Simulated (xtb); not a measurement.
C4H12Al2Cl2, singlet, geometry from GFN2-xTB (such geometries of metal compounds can be far from the true shape).

xtb was given this input:
```
$ xtb mol.xyz --gfn 1 --json

# file mol.xyz
20

Al     1.59855021    -0.03057342     0.00463973
Al    -1.61336897     0.00155528     0.00472869
Cl     0.00730989     1.52778200    -0.00386661
C      2.38994334    -0.03138009     1.82767589
H      3.01198163    -0.91511633     2.00075804
H      1.65590790    -0.00931276     2.64193694
H      3.04860191     0.82815613     1.98619874
C      2.39136942    -0.04096536    -1.81766362
H      3.03769748    -0.90968650    -1.97628823
H      3.02606840     0.83393915    -1.98983279
H      1.65737695    -0.05205210    -2.63217812
Cl    -0.02252944    -1.55679699     0.01129102
C     -2.40511627     0.01706090     1.82747850
H     -3.05291727    -0.84874171     1.99646093
H     -3.03850518     0.89483573     1.98887797
H     -1.67145784     0.01452920     2.64233703
C     -2.41044237    -0.00295990    -1.81567932
H     -3.06130128    -0.86906598    -1.97091707
H     -1.68028514    -0.01779180    -2.63347751
H     -3.04222996     0.87439109    -1.98547169
```

Problem. What dipole moment does xtb with GFN1-xTB give?

Solution. 0.00 D

Problem. What partial charges in atom order does GFN1-xTB give?

Solution. Al1 0.30, Al2 0.30, Cl3 -0.16, C4 -0.22, H5 0.05, H6 0.05, H7 0.05, C8 -0.22, H9 0.05, H10 0.05, H11 0.05, Cl12 -0.16, C13 -0.22, H14 0.05, H15 0.05, H16 0.05, C17 -0.22, H18 0.05, H19 0.05, H20 0.05

Problem. Predict the total energy from GFN1-xTB.

Solution. -26.1690 Eh

Problem. What is the computed HOMO-LUMO gap (GFN1-xTB)?

Solution. 5.32 eV
